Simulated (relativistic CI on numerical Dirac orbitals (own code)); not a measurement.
# Rf LXXVIII: sensitivity of the levels to the model

Base calculation: Dirac-Coulomb-Breit CI, orbitals from a KLI potential per configuration, a model potential for QED, unscaled Slater integrals.

Configurations in the expansion (outside the closed core [Ne]): 3s2 3p6 3d9, 3s2 3p5 3d10, 3s 3p6 3d10, 3s2 3p6 3d8 4s, 3s2 3p6 3d8 4p, 3s2 3p4 3d10 4s, 3s2 3p6 3d8 4d, 3s2 3p5 3d9 4s, 3s2 3p6 3d8 4f, 3s2 3p4 3d10 4p, 3s2 3p6 3d7 4s2, 3s2 3p5 3d9 4p, 3s2 3p4 3d10 4d, 3s2 3p6 3d7 4s 4p, 3s 3p5 3d10 4s, 3s2 3p5 3d9 4d. Levels of other configurations are missing.

The lowest level and the first level of each name with at least 55 % of one term (blank where a level has no safe partner in the second run):

```
                 Level  Base (eV)  Shift (eV)
    3s2 3p6 3d9 2D_5/2       0.00        0.00
    3s2 3p6 3d9 2D_3/2     337.51       +0.01
  3s2 3p5 3d10 2P°_3/2     948.86       -0.64
  3s2 3p5 3d10 2P°_1/2    2747.18       -0.65
    3s 3p6 3d10 2S_1/2    3174.48       -0.46
 3s2 3p6 3d8 4s 4F_9/2    3536.00       -1.15
 3s2 3p6 3d8 4s 2F_7/2    3541.31       -1.11
 3s2 3p6 3d8 4s 2S_1/2    3586.96       -1.41
3s2 3p6 3d8 4p 2P°_1/2    3764.14       -1.56
 3s2 3p6 3d8 4s 4F_7/2    3873.40       -0.59
 3s2 3p6 3d8 4s 4F_5/2    3875.08       -0.58
 3s2 3p6 3d8 4s 2G_9/2    3894.60       -0.67
 3s2 3p6 3d8 4s 2G_7/2    3896.26       -0.66
 3s2 3p6 3d8 4s 2P_1/2    3901.83       -0.70
```

At this charge energies of transitions that change n are usually good to better than 1 %, and those within a shell (Δn = 0) to a few per cent.

**Question.** One thing was changed in a second run, which moved the levels as shown. Which?
A. one mean potential for all configurations
B. QED terms removed
C. Breit term removed
D. configuration mixing switched off

**Answer.** A. One mean potential for all configurations. One potential for all configurations removes the relaxation of the orbitals, which moves whole configurations and changes the integrals a little.

LS names give the leading component of a level, which can be under half, so a name can repeat, a term be missing and a line seem to break the LS rules.

Run times: of two timed runs behind this, the shorter took 1.2 s of wall time and the longer 1.6 s, on one thread (processor not recorded).
